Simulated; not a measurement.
Reactions of `CO[Si](F)(F)S[Si](Cl)(Cl)OC`.

Calculated with an electronic-structure code (gas phase, PBE0-D4/def2-TZVP geometries, no zero-point term in ΔE). CCSD(T)/CBS adds triple-zeta CCSD(T) − MP2 to the extrapolated MP2 energy (def2 sets, frozen cores). This one scheme is used for every species, atoms too. No spin–orbit coupling; open shells (•) take unrestricted orbitals. Spin–orbit coupling would lower the free atoms: a little for C, Cl, F, O, S, Si. Bonds to Se are less sure, by a few kJ/mol each and by 10 to 20 or more in all where they break to atoms, as the def2 sets lack core-valence functions. Scalar relativity is left out up to krypton. One conformer a species, not always the lowest.

| reaction | MP2/CBS(def2) (eV) | CCSD/CBS(def2) (eV) | CCSD(T)/CBS(def2) (eV) |
| --- | --- | --- | --- |
| `CO[Si](F)(F)S[Si](Cl)(Cl)OC` → 2 C• + 2 Cl• + 2 F• + 6 H• + 2 O• + S• + 2 Si• | 73.66 | 70.00 | 71.25 |
| `CO[Si](F)(F)S[Si](Cl)(Cl)OC` + H₂O → `CO[Si](O)(Cl)Cl` + `CO[Si](F)(F)S` | -0.38 | -0.51 | -0.45 |
| `CO[Si](F)(F)S[Si](Cl)(Cl)OC` + H–F → `CO[Si](F)(F)F` + `CO[Si](S)(Cl)Cl` | -0.81 | -0.94 | -0.88 |
| `CO[Si](F)(F)S[Si](Cl)(Cl)OC` + H₂Se → `CO[Si](Cl)(Cl)[SeH]` + `CO[Si](F)(F)S` | 0.04 | 0.03 | 0.05 |
| `CO[Si](F)(F)S[Si](Cl)(Cl)OC` + H–F → `CO[Si](F)(Cl)Cl` + `CO[Si](F)(F)S` | -0.70 | -0.87 | -0.80 |
| `CO[Si](F)(F)S[Si](Cl)(Cl)OC` + CH₃NH₂ → `CN[Si](F)(F)OC` + `CO[Si](S)(Cl)Cl` | -0.07 | -0.16 | -0.12 |
| `CO[Si](F)(F)S[Si](Cl)(Cl)OC` + `CNC` → `CO[Si](Cl)(Cl)N(C)C` + `CO[Si](F)(F)S` | -0.07 | -0.12 | -0.10 |
| `CO[Si](F)(F)S[Si](Cl)(Cl)OC` + H₂S → `CO[Si](F)(F)S` + `CO[Si](S)(Cl)Cl` | 0.09 | 0.06 | 0.08 |
| `CO[Si](F)(F)S[Si](Cl)(Cl)OC` + NH₃ → `CO[Si](N)(F)F` + `CO[Si](S)(Cl)Cl` | -0.04 | -0.14 | -0.08 |
| `CO[Si](F)(F)S[Si](Cl)(Cl)OC` + H₂O → `CO[Si](O)(F)F` + `CO[Si](S)(Cl)Cl` | -0.45 | -0.56 | -0.50 |

Largest T1 diagnostic: 0.012, for Si•.

Wall-clock times of runs on species here (2 to 17 atoms): PBE0-D4/def2-TZVP relaxation (18 runs), 0.6 to 94 s each on 2 to 4 threads, plus one NVIDIA H100 GPU for 6 of the runs; PBE0-D4/def2-TZVP vibrational analysis (12 runs), 0.8 s to 4.9 min each on 2 to 4 threads. They ran on various AMD EPYC, Arm Neoverse and Intel Xeon processors (where recorded). Some hosts and some GPUs were shared with other jobs. The program was a development build.
